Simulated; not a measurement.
Input:

Input:
```yaml
crystal:
  periodic: [false, false, false]
  atoms:
    - {symbol: In, position_ang: [-0.00000000, -0.00000000, -0.67617906]}
    - {symbol: Cl, position_ang: [0.00000000, 0.00000000, 1.94898670]}
basis:
  gaussian:
    orbitals: def2-TZVPD
hamiltonian:
  xc: {name: PBE-QIDH}
total_charge: -1
magnetization: {spin_polarized: true, initial_magnetization: 1}
correlation: {electrons: outside_noble_gas}
```

**Question.** What final total energy does it print?

**Answer.** -649.91865 Eh (PBE-QIDH/def2-TZVPD). The basis has 102 functions.
